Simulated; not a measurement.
CFGeN, SMILES `N#[C][Ge][F]` (charge 0, multiplicity 3).

Cartesian coordinates (Å):
SMILES: [C](#N)[Ge][F]
```xyz
4

N     -1.9315    -0.0948    -0.5459
C     -0.8909     0.1103    -0.0760
Ge     0.7573     0.5477     0.7437
F      2.0651    -0.5633     0.4173
```
Charge 0, spin multiplicity 3.

Q: Give the CASSCF energy (for this triplet, equal to the ROHF energy) and the corrected energy for the program with frozen-core SC-NEVPT2@CASSCF(2e,2o)/cc-pVTZ // B3LYP-D3(BJ)/def2-TZVP.

A: 
```
Quantity                     Value
-------------------  -------------
CASSCF energy        -2267.1814 Ha
corrected energy     -2267.9091 Ha
```
